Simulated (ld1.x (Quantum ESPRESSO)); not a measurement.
# Logarithmic derivatives: protactinium (Pa), RRKJ

protactinium, norm-conserving RRKJ (Kleinman–Bylander form), made with ld1.x (Quantum ESPRESSO) 7.5 (PBE, fully relativistic). Core [Xe] 4f14 5d10, reference 5f2 6s2 6p6 6d1 7s2 7p0. Waves: 6s (bound): rc 2.15 bohr; 6d (bound): rc 2.70 bohr; 5f (bound): rc 1.45 bohr; 6p (bound): rc 2.65 bohr. Local part: the p channel. Core correction: none.

Open shells are filled in proportion to 2j + 1 (rel_dist='average').

Occupied shells without a wave of their own: 7s. They enter only through the test configuration that unscreens the potential.

The phase is arctan(r·u′/u) with u = r·R(r), unwrapped; energies in Ry, scanned from -5 to 5 Ry. A pole is an energy at which the radial function vanishes at the test radius. The pseudo phase is shifted by a multiple of π to meet the all-electron one at the reference energy, and phase errors are pseudo minus all-electron; the curves can meet again beyond the range given. Levels narrower than the energy grid can be missing from the lists of poles.

For each channel, where are the poles, and over which energies does the pseudopotential scatter like the atom?

```tsv
channel	radius (bohr)	reference energy (Ry)	poles, all-electron	poles, pseudo	unbroken range about the reference energy with phases within 0.05 rad	phase error 1 Ry above the reference energy (rad)
s	2.95	-3.34	-3.25, 3.00	-3.23, 0.29, 4.21	not even at the reference energy	-0.005
p1/2	2.95	-2.09	-1.89, 4.15	-1.34, 3.63	not even at the reference energy	-3.024
p3/2	2.95	-1.50	-1.11	-1.34, 3.63	not even at the reference energy	-0.060
d3/2	2.95	-0.20	0.99	0.98	below 2.6	-0.000
d5/2	2.95	-0.16	1.14	1.13	below 2.6	-0.001
f5/2	2.95	-0.19	-0.03, 4.27	-0.02, 4.56	not even at the reference energy	-0.003
f7/2	2.95	-0.14	0.04, 4.34	0.05, 4.61	not even at the reference energy	-0.004
```

A Bessel basis up to 400 Ry misses an occupied level by 1.09 Ry, so cutoffs and ghosts were not judged. The potential misses its own reference levels by up to 6.0 eV, so it is not fit for use.

Phases in the p1/2 channel:

```json
{"E (Ry)": "-5.00", "all-electron": "1.399", "pseudo": "-1.743"}
{"E (Ry)": "-4.74", "all-electron": "1.392", "pseudo": "-1.749"}
{"E (Ry)": "-4.48", "all-electron": "1.385", "pseudo": "-1.757"}
{"E (Ry)": "-4.22", "all-electron": "1.375", "pseudo": "-1.765"}
{"E (Ry)": "-3.96", "all-electron": "1.365", "pseudo": "-1.776"}
{"E (Ry)": "-3.70", "all-electron": "1.351", "pseudo": "-1.788"}
{"E (Ry)": "-3.44", "all-electron": "1.333", "pseudo": "-1.803"}
{"E (Ry)": "-3.18", "all-electron": "1.309", "pseudo": "-1.823"}
{"E (Ry)": "-2.92", "all-electron": "1.269", "pseudo": "-1.851"}
{"E (Ry)": "-2.66", "all-electron": "1.188", "pseudo": "-1.893"}
{"E (Ry)": "-2.40", "all-electron": "0.889", "pseudo": "-1.969"}
{"E (Ry)": "-2.14", "all-electron": "-1.134", "pseudo": "-2.159"}
{"E (Ry)": "-1.88", "all-electron": "-1.577", "pseudo": "-3.155"}
{"E (Ry)": "-1.62", "all-electron": "-1.680", "pseudo": "-4.461"}
{"E (Ry)": "-1.36", "all-electron": "-1.734", "pseudo": "-4.703"}
{"E (Ry)": "-1.10", "all-electron": "-1.774", "pseudo": "-4.797"}
{"E (Ry)": "-0.84", "all-electron": "-1.812", "pseudo": "-4.856"}
{"E (Ry)": "-0.58", "all-electron": "-1.854", "pseudo": "-4.904"}
{"E (Ry)": "-0.32", "all-electron": "-1.904", "pseudo": "-4.951"}
{"E (Ry)": "-0.06", "all-electron": "-1.970", "pseudo": "-5.005"}
{"E (Ry)": "0.20", "all-electron": "-2.064", "pseudo": "-5.076"}
{"E (Ry)": "0.46", "all-electron": "-2.216", "pseudo": "-5.180"}
{"E (Ry)": "0.72", "all-electron": "-2.484", "pseudo": "-5.358"}
{"E (Ry)": "0.98", "all-electron": "-2.973", "pseudo": "-5.712"}
{"E (Ry)": "1.24", "all-electron": "-3.600", "pseudo": "-6.388"}
{"E (Ry)": "1.50", "all-electron": "-4.033", "pseudo": "-7.043"}
{"E (Ry)": "1.76", "all-electron": "-4.268", "pseudo": "-7.379"}
{"E (Ry)": "2.02", "all-electron": "-4.401", "pseudo": "-7.548"}
{"E (Ry)": "2.28", "all-electron": "-4.486", "pseudo": "-7.646"}
{"E (Ry)": "2.54", "all-electron": "-4.545", "pseudo": "-7.711"}
{"E (Ry)": "2.80", "all-electron": "-4.588", "pseudo": "-7.758"}
{"E (Ry)": "3.06", "all-electron": "-4.621", "pseudo": "-7.794"}
{"E (Ry)": "3.32", "all-electron": "-4.649", "pseudo": "-7.823"}
{"E (Ry)": "3.58", "all-electron": "-4.671", "pseudo": "-7.849"}
{"E (Ry)": "3.84", "all-electron": "-4.691", "pseudo": "-7.872"}
{"E (Ry)": "4.10", "all-electron": "-4.709", "pseudo": "-7.895"}
{"E (Ry)": "4.36", "all-electron": "-4.726", "pseudo": "-7.917"}
{"E (Ry)": "4.62", "all-electron": "-4.742", "pseudo": "-7.940"}
{"E (Ry)": "4.88", "all-electron": "-4.757", "pseudo": "-7.966"}
```

Run time: the calculation behind this took 16 s (wall time) on one thread (processor not recorded).
